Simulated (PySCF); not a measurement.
A species of formula C8H15P has this rotational fingerprint, computed with PBE0/pcSseg-1 in PySCF (dipole) on a GFN2-xTB geometry, gas phase:

| Quantity | Value |
| --- | --- |
| Rotational constants | A = 1898, B = 956.2, C = 701.9 MHz |
| Dipole components | \|μa\| = 0.29 D, \|μb\| = 0.03 D, \|μc\| = 1.05 D |
| Inertial defect | -74.72 u·Å² |
| κ | -0.57 |

**Question.** Which structure is it? (One computed conformer of each.)
A. `[CH3:1][C:2]#[C:3][P:4]([CH3:5])[CH2:6][CH:7]([CH3:8])[CH3:9]` with C3–P4–C6–C7 78°, P4–C6–C7–C8 -170°
B. `[CH:1]#[C:2][P@@:3]([CH3:4])(=[CH:5][CH3:6])[CH:7]([CH3:8])[CH3:9]` with C1–C2–P3–C4 -122°, C2–P3–C7–C8 169°
C. `[CH3:1][CH:2]([CH3:3])[PH:4][C:5]1=[CH:6][CH2:7][CH2:8][CH2:9]1` with C1–C2–P4–C5 162°, C2–P4–C5–C6 101°, C5–C6–C7–C8 11°, C6–C7–C8–C9 -18°, C7–C8–C9–C5 19°, P4–C5–C9–C8 169°
D. `[CH2:1]=[CH:2][CH2:3][P:4]([CH:5]=[CH2:6])[CH:7]([CH3:8])[CH3:9]` with C1–C2–C3–P4 -112°, C2–C3–P4–C5 65°, C3–P4–C5–C6 -138°, C3–P4–C7–C8 -168°
E. `[CH3:1][CH2:2][CH2:3][PH:4][C:5]1=[CH:6][CH2:7][CH2:8][CH2:9]1` with C1–C2–C3–P4 -178°, C2–C3–P4–C5 -167°, C3–P4–C5–C6 115°, C5–C6–C7–C8 13°, C6–C7–C8–C9 -21°, C7–C8–C9–C5 21°, P4–C5–C9–C8 172°
F. `[CH2:1]=[CH:2][P:3]1[C@H:4]([CH3:5])[CH2:6][CH2:7][C@@H:8]1[CH3:9]` with C1–C2–P3–C4 114°, C2–P3–C4–C5 -127°, P3–C4–C6–C7 -35°, C4–C6–C7–C8 48°, C6–C7–C8–C9 82°

**Answer.** D. It is C=CCP(C=C)C(C)C, an asymmetric top, point group C1. The candidates at the same level (rigid rotor, commonest isotopes):

| SMILES | A (MHz) | B (MHz) | C (MHz) | μa (D) | μb (D) | μc (D) | Δ (u·Å²) | point group | rotor |
| --- | --- | --- | --- | --- | --- | --- | --- | --- | --- |
| C=CP1[C@H](C)CC[C@@H]1C | 1637 | 1215 | 915.0 | 0.44 | 0.08 | 1.28 | -172.37 | C1 | asymmetric top |
| C#C[P@@](C)(=CC)C(C)C | 1331 | 1301 | 943.0 | 1.04 | 1.87 | 0.04 | -232.08 | C1 | asymmetric top |
| C=CCP(C=C)C(C)C | 1898 | 956.2 | 701.9 | 0.29 | 0.03 | 1.05 | -74.72 | C1 | asymmetric top |
| CCCPC1=CCCC1 | 3098 | 590.5 | 554.8 | 0.17 | 0.96 | 0.82 | -108.13 | C1 | near-prolate asymmetric top |
| CC#CP(C)CC(C)C | 1556 | 805.1 | 622.1 | 0.63 | 0.80 | 1.26 | -140.12 | C1 | asymmetric top |
| CC(C)PC1=CCCC1 | 2707 | 753.6 | 722.6 | 0.68 | 0.27 | 1.33 | -158.04 | C1 | near-prolate asymmetric top |

`CC#CP(C)CC(C)C` has A 18 % too low; `CCCPC1=CCCC1` has A 63 % too high; `C=CP1[C@H](C)CC[C@@H]1C` has C 30 % too high; `C#C[P@@](C)(=CC)C(C)C` has B 36 % too high; `CC(C)PC1=CCCC1` has A 43 % too high. No structure here is proved a minimum.

Time and hardware: 6 timed runs behind this (PBE0/pcSseg-1 NMR shielding; inputs of 24 atoms) needed 26 s to 3.4 min of wall time each (median 97 s), on one thread of AMD EPYC 9R45 or Arm Neoverse V1 (where recorded). Some hosts were shared with other jobs, which can slow a run.
